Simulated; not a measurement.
The numbers below are computed, except where a source is named.
All-electron atom: Bh IV in [Xe] 4f14 5d10 5f14 6s1.5 6p6 6d4 7d0.5 (fractional occupations, a model configuration). Code: a radial shooting solver on a logarithmic mesh with Libxc functionals. Model: Dirac Kohn-Sham, PBE, spin-unpolarised, spherical densities, point nucleus; open shells fill j = l - 1/2 first.

X-ray form factor f0, the Fourier transform of the density (f0(0) = 104):

sin(theta)/lambda (1/angstrom)  f0 (electrons)
0.05                                   102.919
0.1                                    100.098
0.15                                    96.217
0.2                                     91.704
0.25                                    86.892
0.3                                     82.077
0.4                                     73.158
0.5                                     65.558
0.6                                     59.208
0.8                                     49.411
1                                       42.344
1.25                                    35.901
1.5                                     30.923
2                                       23.103

Run time: the run behind this took 0.54 s of wall time on one thread (processor not recorded).
